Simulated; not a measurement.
A made-up structure of C$_{2}$H$_{4}$BCl, singlet:

```xyz
8
angstrom
Cl -1.3605 1.0188 -0.8734
C 0.1373 0.3500 -0.5465
B 0.3623 0.5683 0.8472
C -0.1038 -0.7949 0.0732
H 0.9861 0.2832 -1.3029
H 0.5247 1.3205 1.8350
H 0.6372 -1.5493 -0.3047
H -1.1834 -1.1966 0.2721
```

It is relaxed with PBE-D4/def2-SVP and then PBE0-D4/def2-TZVP. Atoms count as bonded within 1.22 times the sum of their covalent radii (H–H: 0.88 Å). The end point is not checked to be a true minimum.

Does its bonding change? (A judgement: the text doesn't fix the answer.)

Computed: No: no bond forms or breaks.

Where it ends: The first stage lowers the energy by 1.96 eV in 8 steps. It ends as C₂H₄BCl ([Cl][CH]1[BH][CH2]1):
```json
{"atom": "Cl1", "x (Å)": "-1.3809", "y (Å)": "1.2692", "z (Å)": "-1.1674"}
{"atom": "C2", "x (Å)": "0.0834", "y (Å)": "0.4425", "z (Å)": "-0.6369"}
{"atom": "B3", "x (Å)": "0.3620", "y (Å)": "0.4535", "z (Å)": "0.8649"}
{"atom": "C4", "x (Å)": "-0.0573", "y (Å)": "-0.8416", "z (Å)": "0.1841"}
{"atom": "H5", "x (Å)": "0.8461", "y (Å)": "0.4430", "z (Å)": "-1.4056"}
{"atom": "H6", "x (Å)": "0.5362", "y (Å)": "1.0895", "z (Å)": "1.8461"}
{"atom": "H7", "x (Å)": "0.6577", "y (Å)": "-1.6156", "z (Å)": "-0.0809"}
{"atom": "H8", "x (Å)": "-1.0472", "y (Å)": "-1.2405", "z (Å)": "0.3958"}
```

Labels in which every atom is bracketed show which atoms are joined, not bond orders.

For scale, one of the runs: PBE0-D4/def2-TZVP relaxation, 154 basis functions, launched by `dft run in.yaml --threads 2 --pin off --events-out ev --progress --plain --max-ram 4352MiB`. The run took about 40 s on 2 CPU threads of an Arm Neoverse V2 (shared host).
